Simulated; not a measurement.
Saddle point of C3H13FOSi, closed shell (C₃H₁₀Si (C[SiH](C)C) + H₂O + HF → C₂H₇FSi (C[SiH](C)F) + CH₄ + H₂O; bonds formed: Si1–F9, C2–H8; bonds broken: Si1–C2, H8–F9), PBE0-D4/def2-TZVP structure:

| atom | x (Å) | y (Å) | z (Å) |
| --- | --- | --- | --- |
| Si1 | -0.4717 | -0.3933 | -0.6692 |
| C2 | 1.2860 | 0.7750 | -1.0076 |
| C3 | -1.7378 | 0.3629 | 0.4577 |
| C4 | -0.2983 | -2.2368 | -0.8243 |
| H5 | -0.8598 | 0.0533 | -2.0483 |
| H6 | 0.8476 | 0.9933 | 2.0162 |
| O7 | 0.9194 | 1.9573 | 2.0926 |
| H8 | 1.1220 | 0.0907 | 0.0463 |
| F9 | 0.7529 | -0.5806 | 1.0736 |
| H10 | 2.1945 | 1.0792 | -0.4693 |
| H11 | 0.7220 | 1.6895 | -1.1799 |
| H12 | 1.5871 | 0.3044 | -1.9407 |
| H13 | -1.4146 | 1.3621 | 0.7620 |
| H14 | -1.8545 | -0.2352 | 1.3621 |
| H15 | -2.6975 | 0.4498 | -0.0568 |
| H16 | -1.1103 | -2.6242 | -1.4454 |
| H17 | -0.3105 | -2.7210 | 0.1515 |
| H18 | 0.6435 | -2.4929 | -1.3175 |
| H19 | 0.6799 | 2.1668 | 2.9970 |

Energies are electronic, without zero-point energy. Barriers and step energies count from the start structure reached by relaxing down the imaginary mode; all methods use the PBE0-D4 structures, on which another method's saddle can fall below an end. Computed with an electronic-structure code (basis: def2-TZVPP, with def2-QZVPP for the basis limit); correlated methods freeze the cores. B3LYP uses VWN-RPA correlation. Extrapolation: Hartree–Fock as exp(−7.88 √X), correlation as X^−2.97.

```csv
method,barrier (eV),step energy (eV)
SPW92,0.960,-1.255
PBE-D4,1.270,-1.359
BLYP-D4,1.388,-1.510
r2SCAN-D4,1.345,-1.509
B97M-V,?,-1.583
PBE0-D4,1.466,-1.390
B3LYP-D4,1.529,-1.530
r2SCAN0-D4,1.500,-1.498
BHLYP-D4,1.733,-1.591
CAM-B3LYP-D4,1.531,-1.558
wB97X-V,1.537,-1.497
wB97M-V,1.493,-1.480
B2PLYP,1.587,-1.563
PBE-QIDH,?,-1.445
RPA on PBE,?,-1.489
HF,2.252,-1.798
MP2,1.591,-1.449
CCSD,1.764,-1.509
CCSD(T),1.654,-1.466
```

Question: Fill in the withheld barriers. (Judge from chemistry; the value comes from the calculation.)

Answer: By the calculation: B97M-V 1.501; PBE-QIDH 1.584; RPA on PBE 1.628 eV. Each is the energy of the saddle less that of the start structure, by the same method.

For comparison, the barrier by CCSD(T) at an estimated basis limit (MP2 extrapolated from triple and quadruple zeta, plus CCSD(T) − MP2 in triple zeta) is 1.617 eV.

T1 diagnostic: at most 0.011.

For scale, one of the runs: CCSD(T)/def2-TZVPP, 379 basis functions, launched by `dft run in.yaml --threads 4 --pin off --events-out ev --progress --plain --max-ram 46080MiB --backend cuda --devices 0, --max-vram 37GiB`. The run took 18 s on 4 CPU threads of an AMD EPYC 7R13 and a share of one NVIDIA H100 (shared host), with 0.92 GiB of host memory at its peak.
